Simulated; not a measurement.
Values are calculated unless marked as measured or tabulated.
Task: The table gives one normalised radial function P(r) = r R(r) (large component) of Rn+ in [Xe] 4f14 5d9 6s2 6p6 (r in bohr). Level of theory: Dirac Kohn-Sham, BLYP, spin-unpolarised, spherical densities, finite nucleus; open shells are shared between the two j in proportion to 2j + 1; Fermi nuclear charge, rms radius 5.6915 fm (a radial shooting solver on a logarithmic mesh with Libxc functionals).

r	P
0.00226	0.0140
0.002631	0.0165
0.003062	0.0195
0.003565	0.0230
0.00415	0.0273
0.004793	0.0320
0.00558	0.0380
0.006496	0.0450
0.007562	0.0532
0.008804	0.0626
0.01017	0.0727
0.01184	0.0843
0.01378	0.0968
0.01604	0.1094
0.01867	0.1213
0.02157	0.1308
0.02511	0.1370
0.02923	0.1371
0.03403	0.1286
0.03961	0.1091
0.04575	0.0786
0.05326	0.0336
0.062	-0.0225
0.07218	-0.0841
0.08403	-0.1415
0.09783	-0.1818
0.113	-0.1914
0.1315	-0.1606
0.1531	-0.0848
0.1782	0.0260
0.2075	0.1468
0.2397	0.2377
0.279	0.2732
0.3248	0.2225
0.3781	0.0869
0.4402	-0.1010
0.5084	-0.2762
0.5918	-0.3973
0.689	-0.4044
0.8021	-0.2804
0.9337	-0.0479
1.078	0.2226
1.255	0.4963
1.461	0.7002
1.701	0.8005
1.981	0.7927
2.306	0.6978
2.663	0.5603
3.1	0.4016
3.609	0.2587
4.201	0.1487
4.891	0.0751
5.649	0.0343
6.576	0.0127
7.656	0.0039

Which n and l does it have? It may be an empty orbital.

Result: n = 6, l = 1: the number of nodes gives n - l - 1 = 4, the rise at small r points to l (for j = l - 1/2 the large component starts outside the nucleus as r^gamma with gamma = sqrt(l^2 - (Z/c)^2) = 0.78 and the r^(l+1) term takes over further out; the orbital of l - 1 with the same j starts with the same power, but with a larger coefficient, and does not steepen), and the extent must fit the shell. The curve is that of 6p1/2; the two j differ most near the nucleus, where j = l - 1/2 has the larger amplitude, and in heavy atoms j = l - 1/2 is also the more compact. 6p1/2: eigenvalue -20.202 eV, 4 radial nodes at r = 0.0585, 0.172, 0.407, 0.959 bohr, <r> = 2.08 bohr, 90 % of the charge inside 3.04 bohr.

Run time: the run behind this needed 0.19 s of wall time on one thread (processor not recorded).
